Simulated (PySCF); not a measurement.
(Me2Al-mu-CCH)2, C8H14Al2.
Cartesian coordinates in Å at the PBE0-D3(BJ)/def2-SVP level; atoms count from 1:
```xyz
24
C8H14Al2 angstrom
Al    -0.5414   -0.3170   -1.2720
C     -0.8718    1.2207   -2.4373
C     -0.8546   -2.2074   -1.6702
C     -1.4305    0.1034    0.5760
C     -2.5724    0.1873    1.0175
Al     0.5332    0.3097    1.2802
C      0.8778   -1.1894    2.4911
C      0.8277    2.2162    1.6140
C      1.4237   -0.1439   -0.5564
C      2.5514   -0.2518   -1.0280
H     -1.9401    1.3016   -2.6988
H     -0.5772    2.1640   -1.9501
H     -0.3027    1.1405   -3.3785
H     -0.5693   -2.8534   -0.8246
H     -1.9194   -2.3958   -1.8876
H     -0.2722   -2.5312   -2.5489
H     -3.5741    0.2617    1.4078
H      0.6039   -2.1518    2.0301
H      1.9449   -1.2425    2.7648
H      0.2988   -1.0898    3.4244
H      1.8906    2.4257    1.8207
H      0.2435    2.5639    2.4823
H      0.5309    2.8272    0.7466
H      3.5412   -0.3484   -1.4431
```

NICS is the negative of the GIAO shielding at a point without a nucleus: at the ring centre (0) and 1 Å above and below it (1); zz is the component along the ring normal. Level: GIAO B3LYP/pcSseg-1 (pcSseg-2 on Al) (PySCF, non-relativistic, gas phase) on the PBE0-D3(BJ)/def2-SVP geometry, one conformer.

Ring bond lengths (Å): Al1–C4 2.093, C4–Al6 2.096, Al6–C9 2.091, C9–Al1 2.098.

**Question.** Give the NICS values of each ring in ppm.

**Answer.** 
```csv
ring,type,NICS(0),"NICS(1), two faces","NICS(1)zz, two faces",rms pucker (Å),"centre to ring atoms, mean (Å)"
Al1–C4–Al6–C9,4-membered ring with 2 Al,-9.6,-3.5 / -3.5,-0.8 / -1.0,0.01,1.48
```

**Question.** What can be read from them?

**Answer.** 
- Al1–C4–Al6–C9: mean NICS(1)zz -0.9 ppm, near zero. Al1, Al6 have four or more neighbours, and the NICS criterion for π rings isn't applied. NICS(0) lies 6 ppm below the mean NICS(1).

**Question.** Give the inner angles of the rings.

**Answer.** 
- Al1–C4–Al6–C9: Al1 94.6°, C4 85.3°, Al6 94.7°, C9 85.3°; sum 360.0° against 360° for a flat convex ring.

**Question.** What are the shieldings of the ring atoms and their hydrogens in the same run (means over atoms taken as equivalent)?

**Answer.** 
```json
{"atoms": "Al1 (×2)", "environment": "aluminium bonded to 4 C", "σ isotropic (ppm)": "395.5"}
{"atoms": "C4 (×2)", "environment": "carbon bonded to 2 Al and C", "σ isotropic (ppm)": "85.0"}
```

**Question.** How do the values depend on the level or the medium?

**Answer.** 
```
                               level  NICS(0), Al1–C4–Al6–C9  mean NICS(1)zz, Al1–C4–Al6–C9
B3LYP/pcSseg-1 (pcSseg-2 on Al), gas                    -9.6                           -0.9
  PBE/pcSseg-1 (pcSseg-2 on Al), gas                   -10.1                           -1.3
 PBE0/pcSseg-1 (pcSseg-2 on Al), gas                   -10.0                           -1.1
```

The geometry is the same throughout.

Wall-clock times with 24 atoms in the input: B3LYP/pcSseg-1 Al:pcSseg-2 NMR shielding, 38 s; PBE/pcSseg-1 Al:pcSseg-2 NMR shielding, 43 s; PBE0/pcSseg-1 Al:pcSseg-2 NMR shielding, 47 s. They ran on 2 threads of Intel Xeon 6975P-C. The times give a sense of scale, and aren't a controlled comparison. The hosts were shared with other jobs, which can slow a run.
